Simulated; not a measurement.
Reactions of CH8AlFSi2 (`C[SiH2][Al]([F])[SiH3]`).

Gas-phase electronic energies from the program, PBE0-D4/def2-TZVP geometries. CCSD(T)/CBS is the MP2 limit (def2-TZVPP, def2-QZVPP) plus CCSD(T) − MP2 in def2-TZVPP, frozen cores. This one scheme is used for every species, atoms too. Functionals use def2-TZVPP. No spin–orbit coupling; open shells (•) take unrestricted orbitals. Spin–orbit coupling would lower the free atoms: a little for Al, C, F, Si. For Br outer-core shells are correlated without core-valence functions, so the limit isn't a true one: a few kJ/mol of doubt a bond, and 10 to 20 or more in all where bonds break to atoms. Scalar relativity is left out up to krypton. Each species was taken in one conformer, which may not be the lowest. Close contacts that the SMILES don't draw, and that count in the energies: O···B 1.68 Å in `BCO`.

```tsv
reaction	CCSD(T)/CBS(def2) (kJ/mol)
`C[SiH2][Al]([F])[SiH3]` + NH₃ → `[NH2][Al]([F])[SiH3]` + `C[SiH3]`	-101
`C[SiH2][Al]([F])[SiH3]` + H–F → `[F][Al]([F])[SiH3]` + `C[SiH3]`	-191
`C[SiH2][Al]([F])[SiH3]` + HCl → `C[SiH2][Al]([F])[Cl]` + SiH₄	?
`C[SiH2][Al]([F])[SiH3]` + H₂S → `[F][Al]([SiH3])[SH]` + `C[SiH3]`	-121
`C[SiH2][Al]([F])[SiH3]` → Al• + C• + F• + 8 H• + 2 Si•	?
`C[SiH2][Al]([F])[SiH3]` + `O[SiH](Br)O[SiH3]` → `[SiH3]O[SiH](Br)O[SiH3]` + `C[SiH2][AlH][F]`	-98
`C[SiH2][Al]([F])[SiH3]` + CH₃SH → `C[S][Al]([F])[SiH3]` + `C[SiH3]`	?
`C[SiH2][Al]([F])[SiH3]` + `BCO` → `BCO[SiH3]` + `C[SiH2][AlH][F]`	-77
`C[SiH2][Al]([F])[SiH3]` + `OC1[SiH2]S1` → `[SiH3]OC1[SiH2]S1` + `C[SiH2][AlH][F]`	-72
`C[SiH2][Al]([F])[SiH3]` + HCl → `[F][Al]([SiH3])[Cl]` + `C[SiH3]`	-171
```

Fill in the missing values. (Best estimate.)

Computed: `C[SiH2][Al]([F])[SiH3]` + HCl → `C[SiH2][Al]([F])[Cl]` + SiH₄: -168.3 kJ/mol; `C[SiH2][Al]([F])[SiH3]` → Al• + C• + F• + 8 H• + 2 Si•: +4250.0 kJ/mol; `C[SiH2][Al]([F])[SiH3]` + CH₃SH → `C[S][Al]([F])[SiH3]` + `C[SiH3]`: -114.7 kJ/mol.

Largest T1 diagnostic: 0.018, for Al•.

Wall-clock times of runs on species here (2 to 13 atoms): PBE0-D4/def2-TZVPP single point (21 runs), 0.15 to 4.8 s each on 2 to 4 threads, plus one NVIDIA H100 GPU for one of the runs; PBE0-D4/def2-TZVP vibrational analysis (16 runs), 1.2 s to 3 min each on 2 to 4 threads. They ran on various AMD EPYC, Arm Neoverse and Intel Xeon processors (where recorded). Some hosts and some GPUs were shared with other jobs. The program was a development build.
